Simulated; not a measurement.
All-electron atom: neutral silver in [Kr] 4d10 5s1.

Calculated with a radial shooting solver on a logarithmic mesh with Libxc functionals: Dirac Kohn-Sham, PBE, spin-unpolarised, spherical densities, point nucleus.

Energy parts (Ry):
| part | energy |
|---|---|
| total | -10634.48126 |
| kinetic | 11129.56400 |
| electron-nucleus | -25790.80529 |
| Hartree | 4325.64211 |
| exchange-correlation | -298.88207 |

Orbitals (lengths in bohr, moments of r in powers of bohr):
| orbital | occ. | eigenvalue (Ry) | <r^4> | <r> | <r^2> | small-component weight |
|---|---|---|---|---|---|---|
| 1s1/2 | 2 | -1860.660 | 4.451e-06 | 0.03111 | 0.001308 | 2.96e-02 |
| 2s1/2 | 2 | -273.8828 | 0.0007901 | 0.1345 | 0.02140 | 6.21e-03 |
| 2p1/2 | 2 | -254.5090 | 0.0005147 | 0.1141 | 0.01600 | 6.22e-03 |
| 2p3/2 | 4 | -241.6226 | 0.0005933 | 0.1192 | 0.01732 | 5.97e-03 |
| 3s1/2 | 2 | -50.21273 | 0.03700 | 0.3683 | 0.1553 | 1.75e-03 |
| 3p1/2 | 2 | -42.50756 | 0.03667 | 0.3600 | 0.1507 | 1.69e-03 |
| 3p3/2 | 4 | -40.23337 | 0.04107 | 0.3709 | 0.1598 | 1.62e-03 |
| 3d3/2 | 4 | -26.59751 | 0.03726 | 0.3437 | 0.1409 | 1.51e-03 |
| 3d5/2 | 6 | -26.13956 | 0.03862 | 0.3472 | 0.1436 | 1.49e-03 |
| 4s1/2 | 2 | -6.98199 | 1.345 | 0.9121 | 0.9435 | 4.41e-04 |
| 4p1/2 | 2 | -4.56017 | 1.928 | 0.9797 | 1.101 | 3.83e-04 |
| 4p3/2 | 4 | -4.18648 | 2.202 | 1.011 | 1.174 | 3.63e-04 |
| 4d3/2 | 4 | -0.57199 | 13.83 | 1.403 | 2.449 | 2.08e-04 |
| 4d5/2 | 6 | -0.53107 | 15.24 | 1.429 | 2.551 | 2.02e-04 |
| 5s1/2 | 1 | -0.32384 | 244.3 | 3.166 | 11.72 | 3.64e-05 |

The highest occupied level is 5s1/2 at -4.406 eV. Summed over all electrons, <r^2> = 48.42 bohr^2, which gives a Langevin (diamagnetic) susceptibility term of -38.4 x 10^-6 cm^3/mol.

The calculation behind this took 0.19 s of wall time on one thread of Arm Neoverse N1. The host was shared with other jobs.
